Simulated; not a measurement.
Results at the PBE0-D4/def2-TZVP geometry: LUMO energy (B3LYP/def2-TZVPP) -1.04 eV; HOMO energy (PBE0/def2-TZVPP) -7.66 eV; LUMO energy (ωB97M-V/def2-TZVPP) 1.13 eV.

Each molecule was computed in one conformer, which needn't be the lowest.

(1) Which molecule gave them?
A. `[CH3][Al]([CH3])[O]BCl`
B. `CBCCO`
C. `BC(O)CC`
D. `CC(C)BO`

## Answers

(1) B. The others give `CC(C)BO`: -0.12, -8.02, 2.02; `BC(O)CC`: -0.13, -7.95, 1.72; `[CH3][Al]([CH3])[O]BCl`: -0.72, -7.78, 1.45.

B3LYP here is the variant with VWN-RPA as its local correlation; programs differ in this.

Wall-clock times of runs on species here: PBE0-D4/def2-TZVP vibrational analysis (2 runs), 3.1 to 3.2 min each. They ran on 4 threads of Arm Neoverse V1 or virtual AMD Turin. Shared hosts; development build.
